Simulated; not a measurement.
Reaction (formal exchange of groups at the Si–N bond): `N[Si]1(Cl)CN1` + CH₄ → `C[Si]1(Cl)CN1` + NH₃

Gas-phase electronic energies from the program, PBE0-D4/def2-TZVP geometries. CBS: MP2 limit from def2 TZ/QZ plus the TZ coupled-cluster correction, frozen cores. This one scheme is used for every species. DFT in def2-TZVPP. B3LYP here is the variant with VWN-RPA as its local correlation; programs differ in this. HSE06 is defined as in plane-wave codes. Each species was taken in one conformer, which may not be the lowest.

```
          level  ΔE (kJ/mol)  difference from CCSD(T)/CBS
         PBE-D4         57.7                         -7.2
        PBE0-D4         61.3                         -3.6
       HSE06-D4         61.2                         -3.7
        ωB97X-V         65.8                          0.9
         revPBE         56.4                         -8.5
         r2SCAN         66.0                          1.1
          B3LYP         68.1                          3.2
   MP2/def2-SVP         67.2                          2.3
  HF/def2-TZVPP         78.1                         13.2
CCSD/def2-TZVPP         66.4                          1.5
    CCSD(T)/CBS         64.9                            0
```

Largest T1 diagnostic among the species: 0.010.

From BLYP to BHLYP (50 % exact exchange), in def2-TZVPP and without D4, ΔE moves by +8.0 kJ/mol. Leaving LDA and LC-ωPBE aside and taking each functional with its dispersion term where it has one, the values, not all of them listed here, spread over 14.9 kJ/mol, from PBE-D4 to BHLYP-D4. LDA lies +4.4 kJ/mol from PBE without D4. In def2-TZVPP, CCSD(T) changes the Hartree–Fock value by −13.6 kJ/mol (the triples alone add −1.9 kJ/mol) and MP2 changes it by −11.6 kJ/mol.

CCSD(T)/CBS has its own doubt, a few kJ/mol and more with outer-core shells, so smaller differences from it don't rank the levels.

Wall times of runs on species here (4 to 11 atoms): PBE0-D4/def2-TZVPP single point (4 runs), 0.25 to 4.7 s each; BHLYP-D4/def2-TZVPP single point (4 runs), 0.25 to 4.1 s each; CCSD(T)/def2-SVP single point (4 runs), 0.2 to 4.5 s each; wB97X-V/def2-TZVPP single point (4 runs), 0.75 to 8.5 s each; PBE0-D4/def2-TZVP relaxation (4 runs), 0.85 s to 2 min each; PBE0-D4/def2-TZVP vibrational analysis (4 runs), 1.7 s to 2.9 min each. They ran on 2 to 4 threads of various AMD EPYC and Intel Xeon processors (where recorded). Some hosts were shared, and the program was a development build.
